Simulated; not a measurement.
All-electron atom: U I in [Rn] 5f3 6d1 7s2 (the NIST ground configuration).

Calculated with a radial shooting solver on a logarithmic mesh with Libxc functionals: Dirac Kohn-Sham, revPBE, spin-unpolarised, spherical densities, finite nucleus; open shells are shared between the two j in proportion to 2j + 1; Fermi nuclear charge, rms radius 5.8571 fm.

Energy parts (eV):
total: -763697.51
kinetic: 933818.36
electron-nucleus: -1969440.87
Hartree: 284956.18
exchange-correlation: -13031.19

Orbitals (lengths in bohr, moments of r in powers of bohr; r(90%) holds 90 % of the orbital's charge):
1s1/2: occ. 2; eigenvalue (eV) -115647.9; r(90%) 0.0253; <r^4> 1.964e-07; <1/r> 122.4
2s1/2: occ. 2; eigenvalue (eV) -21600.57; r(90%) 0.0895; <r^4> 0.00002664; <1/r> 30.96
2p1/2: occ. 2; eigenvalue (eV) -20850.37; r(90%) 0.0775; <r^4> 0.00001521; <1/r> 30.95
2p3/2: occ. 4; eigenvalue (eV) -17023.88; r(90%) 0.0910; <r^4> 0.00002872; <1/r> 22.79
3s1/2: occ. 2; eigenvalue (eV) -5452.714; r(90%) 0.217; <r^4> 0.0009471; <1/r> 11.27
3p1/2: occ. 2; eigenvalue (eV) -5106.693; r(90%) 0.209; <r^4> 0.0008021; <1/r> 11.19
3p3/2: occ. 4; eigenvalue (eV) -4225.097; r(90%) 0.235; <r^4> 0.001275; <1/r> 9.030
3d3/2: occ. 4; eigenvalue (eV) -3669.079; r(90%) 0.210; <r^4> 0.0008071; <1/r> 8.934
3d5/2: occ. 6; eigenvalue (eV) -3490.142; r(90%) 0.217; <r^4> 0.0009216; <1/r> 8.498
4s1/2: occ. 2; eigenvalue (eV) -1389.169; r(90%) 0.459; <r^4> 0.01924; <1/r> 4.831
4p1/2: occ. 2; eigenvalue (eV) -1232.295; r(90%) 0.462; <r^4> 0.01957; <1/r> 4.724
4p3/2: occ. 4; eigenvalue (eV) -1002.497; r(90%) 0.513; <r^4> 0.02983; <1/r> 3.983
4d3/2: occ. 4; eigenvalue (eV) -750.5039; r(90%) 0.521; <r^4> 0.03135; <1/r> 3.803
4d5/2: occ. 6; eigenvalue (eV) -708.2195; r(90%) 0.536; <r^4> 0.03524; <1/r> 3.650
4f5/2: occ. 6; eigenvalue (eV) -377.1537; r(90%) 0.546; <r^4> 0.03776; <1/r> 3.382
4f7/2: occ. 8; eigenvalue (eV) -366.1393; r(90%) 0.554; <r^4> 0.03997; <1/r> 3.325
5s1/2: occ. 2; eigenvalue (eV) -308.2710; r(90%) 0.943; <r^4> 0.3496; <1/r> 2.141
5p1/2: occ. 2; eigenvalue (eV) -247.2805; r(90%) 0.989; <r^4> 0.4204; <1/r> 2.030
5p3/2: occ. 4; eigenvalue (eV) -193.0176; r(90%) 1.10; <r^4> 0.6465; <1/r> 1.756
5d3/2: occ. 4; eigenvalue (eV) -103.2977; r(90%) 1.26; <r^4> 1.109; <1/r> 1.533
5d5/2: occ. 6; eigenvalue (eV) -95.2443; r(90%) 1.31; <r^4> 1.262; <1/r> 1.476
5f5/2: occ. 1.28571; eigenvalue (eV) -3.6891; r(90%) 2.42; <r^4> 19.66; <1/r> 0.9205
5f7/2: occ. 1.71429; eigenvalue (eV) -2.8592; r(90%) 2.53; <r^4> 24.85; <1/r> 0.8920
6s1/2: occ. 2; eigenvalue (eV) -47.4789; r(90%) 2.10; <r^4> 8.502; <1/r> 0.9024
6p1/2: occ. 2; eigenvalue (eV) -29.8767; r(90%) 2.38; <r^4> 14.01; <1/r> 0.7978
6p3/2: occ. 4; eigenvalue (eV) -21.0290; r(90%) 2.74; <r^4> 24.65; <1/r> 0.6823
6d3/2: occ. 0.4; eigenvalue (eV) -2.5982; r(90%) 5.01; <r^4> 289.7; <1/r> 0.4131
6d5/2: occ. 0.6; eigenvalue (eV) -2.1063; r(90%) 5.42; <r^4> 399.0; <1/r> 0.3852
7s1/2: occ. 2; eigenvalue (eV) -4.1842; r(90%) 5.97; <r^4> 553.5; <1/r> 0.3078

The highest occupied level is 6d5/2 at -2.106 eV. The density falls to 0.001 e/bohr^3 at r = 5.38 bohr. Summed over all electrons, <r^2> = 105.4 bohr^2, which gives a Langevin (diamagnetic) susceptibility term of -83.5 x 10^-6 cm^3/mol. For comparison, the ionisation energy in NIST's Atomic Spectra Database is 6.194 eV (measured). In exact Kohn-Sham theory the highest level is minus the ionisation energy, but local and semilocal functionals leave it too shallow, through self-interaction and a potential that decays too fast; potentials with the right tail come closer. The electron density at the nucleus is 6.139e+06 e/bohr^3.

Beside tabulated values, note that spin-unpolarised runs miss the spin-polarisation part of the exchange energy of open shells.

The run behind this took 0.19 s (wall time) on one thread (processor not recorded).
